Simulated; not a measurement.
Values are calculated unless marked as measured or tabulated.
Problem. Coulomb parameter of the 3d shell of the zinc ion Zn+ in the model configuration [Ar] 3d9.5 4s1.5, as a second difference U = [E(n + 0.5) + E(n - 0.5) - 2 E(n)] / (0.5)^2 with all orbitals relaxed. "Bare": the charge of the atom changes with n. "Screened": the 4s shell takes up the change at fixed total charge, which measures U(3d,3d) + U(4s,4s) - 2 U(3d,4s). Code: a radial shooting solver on a logarithmic mesh with Libxc functionals. Model: Dirac Kohn-Sham, LDA (Slater exchange, Perdew-Wang correlation), spin-unpolarised, spherical densities, finite nucleus; open shells are shared between the two j in proportion to 2j + 1; Fermi nuclear charge, rms radius 3.9283 fm. Estimate both.

Solution. U(bare) = 17.270 eV, U(screened by 4s) = 4.660 eV.

Time and hardware: 5 timed runs behind this took 0.1 to 0.11 s of wall time each (median 0.11 s), on one thread (processor not recorded).
